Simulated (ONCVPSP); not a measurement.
# Pseudopotential generation for americium: ONCV, PBE, scalar-relativistic.

- Element: Am
- Generator: ONCVPSP 4.0.1
- Type: optimised norm-conserving Vanderbilt (ONCV)
- Functional: PBE
- Relativity: scalar-relativistic
- Frozen core: [Xe] 4f14 5d10
- Valence charge: 17
- Reference configuration: 5f7 6s2 6p6 (charge +2)
- Partial waves: 6s: rc 2.35 bohr, ncon 3, nbas 6, qcut 4.2 1/bohr, 2 projectors, debl 2.1 Ha; 6p: rc 0.80 bohr, ncon 5, nbas 9, qcut 8.7 1/bohr, 2 projectors, debl 3.6 Ha; d scattering state at 0.33 Ha: rc 2.05 bohr, ncon 5, nbas 10, qcut 4.2 1/bohr, 1 projector; 5f: rc 1.80 bohr, ncon 3, nbas 8, qcut 10.3 1/bohr, 2 projectors, debl 3.5 Ha
- Local potential: polynomial inside 0.60 bohr (lpopt 2, dvloc0 0 Ha)
- Core correction: Teter function, fcfact 3, rcfact 1.25

All-electron outer shells of the reference configuration (PBE, scalar-relativistic, ld1.x):

```
shell  level (eV)  outermost node (bohr)  outermost maximum (bohr)
   6p      -36.48                   0.83                      1.52
   5f      -16.05                   0.41                      0.96
```

Does the generator finish with these settings?

No. ONCVPSP 4.0.1 stopped with "ERROR pspot: first pseudo wave function has node, program will stop": the optimised pseudo-wave of the first projector has a node, so the radial equation cannot be inverted for a potential. The 6p radius of 0.80 bohr lies inside the outermost node of the all-electron wave at 0.83 bohr. It happened in the p channel.

The ONCVPSP run behind this lasted 1.1 s of wall time on one thread (processor not recorded).
